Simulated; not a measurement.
C8H14O6V⁻, that is cis-V(MeOH)2(malonaldehydate)2 with one electron more. Total charge -1; quintet. Geometry PBE-D4/def2-SVP, that of the neutral quartet.

```xyz
29

V     0.0856    0.1208   -0.1465
O     1.9232    0.7235    0.8724
C     1.9412    0.8508    2.2980
H     2.0071    1.6088    0.4608
H     2.9182    1.2518    2.6429
H     1.8051   -0.1677    2.7086
H     1.1092    1.4930    2.6566
O    -0.3443   -1.4038    1.3447
C    -0.5831   -2.7449    0.8842
H    -1.1282   -1.0818    1.8333
H    -0.6646   -3.4411    1.7454
H     0.2864   -3.0125    0.2570
H    -1.4947   -2.7968    0.2536
O     0.6200    1.6224   -1.3378
C     1.3180    1.4787   -2.4166
C     1.8786    0.2884   -2.9096
C     1.7549   -0.9725   -2.2836
O     1.1021   -1.2211   -1.2078
H     1.4945    2.4121   -3.0002
H     2.4573    0.3435   -3.8434
H     2.2645   -1.8408   -2.7631
O    -0.8665    1.3251    1.1492
C    -2.1418    1.5102    1.1865
C    -3.0903    0.9254    0.3232
C    -2.7713    0.0486   -0.7358
O    -1.6030   -0.3823   -1.0571
H    -2.5157    2.1996    1.9794
H    -4.1485    1.1885    0.4689
H    -3.6140   -0.3259   -1.3632
```

LC-ωPBE has ω = 0.4 bohr⁻¹. Single mean-field runs in def2-TZVP are fitted with def2-universal-jkfit. At HF/def2-TZVP the charge -1 quintet is spin-contaminated (final ⟨S²⟩ up to 6.17, 6.00 for a pure state). At PBE-D4/def2-TZVP, revPBE-D4/def2-TZVP, PBE0-D4/def2-TZVP the highest occupied level of the charge -1 quintet lies above zero (up to 2.50 eV). By energy differences it is unbound by 0.19 eV (vertical, against the charge 0 quartet, at revPBE-D4/def2-TZVP) and held by the finite basis. At PBE0-D4/def2-TZVP a triplet of charge -1 lies 0.17 eV below the quintet at the same geometry.

(1) Estimate the α-spin orbital energies around the gap (eV) with HF/def2-TZVP, PBE-D4/def2-TZVP, revPBE-D4/def2-TZVP, PBE0-D4/def2-TZVP, LC-ωPBE/def2-TZVP.

## Answers

(1) 
```json
{"orbital": "HOMO−13", "HF/def2-TZVP": "-9.69", "PBE-D4/def2-TZVP": "-4.47", "revPBE-D4/def2-TZVP": "-4.38", "PBE0-D4/def2-TZVP": "-6.12", "LC-ωPBE/def2-TZVP": "-8.89"}
{"orbital": "HOMO−12", "HF/def2-TZVP": "-9.58", "PBE-D4/def2-TZVP": "-4.26", "revPBE-D4/def2-TZVP": "-4.16", "PBE0-D4/def2-TZVP": "-5.86", "LC-ωPBE/def2-TZVP": "-8.56"}
{"orbital": "HOMO−11", "HF/def2-TZVP": "-9.45", "PBE-D4/def2-TZVP": "-4.11", "revPBE-D4/def2-TZVP": "-4.05", "PBE0-D4/def2-TZVP": "-5.77", "LC-ωPBE/def2-TZVP": "-8.52"}
{"orbital": "HOMO−10", "HF/def2-TZVP": "-9.29", "PBE-D4/def2-TZVP": "-3.96", "revPBE-D4/def2-TZVP": "-3.90", "PBE0-D4/def2-TZVP": "-5.64", "LC-ωPBE/def2-TZVP": "-8.46"}
{"orbital": "HOMO−9", "HF/def2-TZVP": "-9.17", "PBE-D4/def2-TZVP": "-2.60", "revPBE-D4/def2-TZVP": "-2.51", "PBE0-D4/def2-TZVP": "-4.21", "LC-ωPBE/def2-TZVP": "-7.45"}
{"orbital": "HOMO−8", "HF/def2-TZVP": "-8.10", "PBE-D4/def2-TZVP": "-2.41", "revPBE-D4/def2-TZVP": "-2.32", "PBE0-D4/def2-TZVP": "-3.92", "LC-ωPBE/def2-TZVP": "-6.53"}
{"orbital": "HOMO−7", "HF/def2-TZVP": "-6.87", "PBE-D4/def2-TZVP": "-1.81", "revPBE-D4/def2-TZVP": "-1.72", "PBE0-D4/def2-TZVP": "-3.26", "LC-ωPBE/def2-TZVP": "-6.17"}
{"orbital": "HOMO−6", "HF/def2-TZVP": "-5.77", "PBE-D4/def2-TZVP": "-1.48", "revPBE-D4/def2-TZVP": "-1.39", "PBE0-D4/def2-TZVP": "-2.88", "LC-ωPBE/def2-TZVP": "-5.41"}
{"orbital": "HOMO−5", "HF/def2-TZVP": "-5.46", "PBE-D4/def2-TZVP": "-1.25", "revPBE-D4/def2-TZVP": "-1.15", "PBE0-D4/def2-TZVP": "-2.50", "LC-ωPBE/def2-TZVP": "-5.12"}
{"orbital": "HOMO−4", "HF/def2-TZVP": "-4.97", "PBE-D4/def2-TZVP": "-1.14", "revPBE-D4/def2-TZVP": "-1.05", "PBE0-D4/def2-TZVP": "-2.33", "LC-ωPBE/def2-TZVP": "-4.76"}
{"orbital": "HOMO−3", "HF/def2-TZVP": "-4.57", "PBE-D4/def2-TZVP": "0.97", "revPBE-D4/def2-TZVP": "1.06", "PBE0-D4/def2-TZVP": "-0.61", "LC-ωPBE/def2-TZVP": "-3.54"}
{"orbital": "HOMO−2", "HF/def2-TZVP": "-4.04", "PBE-D4/def2-TZVP": "1.35", "revPBE-D4/def2-TZVP": "1.43", "PBE0-D4/def2-TZVP": "-0.40", "LC-ωPBE/def2-TZVP": "-3.13"}
{"orbital": "HOMO−1", "HF/def2-TZVP": "-3.67", "PBE-D4/def2-TZVP": "1.66", "revPBE-D4/def2-TZVP": "1.72", "PBE0-D4/def2-TZVP": "-0.05", "LC-ωPBE/def2-TZVP": "-2.20"}
{"orbital": "HOMO", "HF/def2-TZVP": "-0.46", "PBE-D4/def2-TZVP": "2.42", "revPBE-D4/def2-TZVP": "2.50", "PBE0-D4/def2-TZVP": "1.59", "LC-ωPBE/def2-TZVP": "-0.56"}
{"orbital": "LUMO", "HF/def2-TZVP": "5.91", "PBE-D4/def2-TZVP": "2.62", "revPBE-D4/def2-TZVP": "2.71", "PBE0-D4/def2-TZVP": "3.01", "LC-ωPBE/def2-TZVP": "4.62"}
{"orbital": "LUMO+1", "HF/def2-TZVP": "6.01", "PBE-D4/def2-TZVP": "2.86", "revPBE-D4/def2-TZVP": "2.97", "PBE0-D4/def2-TZVP": "3.66", "LC-ωPBE/def2-TZVP": "5.61"}
{"orbital": "LUMO+2", "HF/def2-TZVP": "7.11", "PBE-D4/def2-TZVP": "3.41", "revPBE-D4/def2-TZVP": "3.55", "PBE0-D4/def2-TZVP": "4.39", "LC-ωPBE/def2-TZVP": "6.59"}
{"orbital": "LUMO+3", "HF/def2-TZVP": "7.31", "PBE-D4/def2-TZVP": "3.76", "revPBE-D4/def2-TZVP": "3.82", "PBE0-D4/def2-TZVP": "4.68", "LC-ωPBE/def2-TZVP": "6.73"}
{"orbital": "LUMO+4", "HF/def2-TZVP": "7.71", "PBE-D4/def2-TZVP": "3.92", "revPBE-D4/def2-TZVP": "4.00", "PBE0-D4/def2-TZVP": "4.89", "LC-ωPBE/def2-TZVP": "7.14"}
{"orbital": "LUMO+5", "HF/def2-TZVP": "7.77", "PBE-D4/def2-TZVP": "4.16", "revPBE-D4/def2-TZVP": "4.25", "PBE0-D4/def2-TZVP": "5.22", "LC-ωPBE/def2-TZVP": "7.26"}
{"orbital": "β HOMO", "HF/def2-TZVP": "-3.63", "PBE-D4/def2-TZVP": "-0.92", "revPBE-D4/def2-TZVP": "-0.83", "PBE0-D4/def2-TZVP": "-1.91", "LC-ωPBE/def2-TZVP": "-3.94"}
{"orbital": "β LUMO", "HF/def2-TZVP": "5.85", "PBE-D4/def2-TZVP": "2.31", "revPBE-D4/def2-TZVP": "2.46", "PBE0-D4/def2-TZVP": "3.44", "LC-ωPBE/def2-TZVP": "5.16"}
```

Time and hardware: 5 timed runs behind this (inputs of 29 atoms) needed 3.5 to 12 s of wall time each (median 5 s), on one NVIDIA H100 GPU, with 2 threads of AMD EPYC 7R13. Among them: revPBE-D4/def2-TZVP single point, 4.6 s; PBE-D4/def2-TZVP single point, 5 s; PBE0-D4/def2-TZVP single point, 7 s; LC-wPBE/def2-TZVP single point, 12 s. Launch command: `dft run in.yaml --threads 2 --pin off --events-out ev --progress --plain --max-ram 20480MiB --backend cuda --devices 0, --max-vram 18GiB`. This isn't a like-for-like benchmark. The hosts and some GPUs were shared with other jobs. The program was a development build.
